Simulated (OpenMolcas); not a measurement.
A run on Re5+ with 6 ligands (cyanide (C-bound)) in octahedral coordination (Oh) at 1.96 Å. A charge of +0.167 e stands 2.8 Å behind each ligand. Ligand basis ANO-RCC-VDZP.
```
Re    0.0000    0.0000    0.0000
C     1.9600    0.0000    0.0000
N     3.1200    0.0000    0.0000
C     0.0000    1.9600    0.0000
N     0.0000    3.1200    0.0000
C    -1.9600    0.0000    0.0000
N    -3.1200    0.0000    0.0000
C     0.0000   -1.9600    0.0000
N     0.0000   -3.1200    0.0000
C     0.0000    0.0000    1.9600
N     0.0000    0.0000    3.1200
C     0.0000    0.0000   -1.9600
N     0.0000    0.0000   -3.1200
```

| Property | Result |
| --- | --- |
| Program | OpenMolcas |
| Method | SS-CASPT2, IPEA 0.25 Eh, imaginary shift 0.1 Eh (closed shells correlated: 5s 5p and the ligand valence shells) |
| Basis | ANO-RCC-VTZP [8s7p5d3f2g1h] |
| Scalar Hamiltonian | DKH2, point nucleus |
| Active space | 2 electrons in 5 orbitals (5d) |
| State averaging | 2S+1 = 3 even, 10 roots; 2S+1 = 1 even, 15 roots |
| Spin-orbit coupling | RASSI with atomic mean-field integrals over the reference wave functions |

272 basis functions. Blocks (2S+1, parity, CSFs, roots kept): 3, even, 10, 10; 1, even, 15, 15.

Task: How long do the CASPT2 steps take on 1 thread of Arm Neoverse V2, on a shared host?

Result: About 8.8 min of wall time, without the integral step.
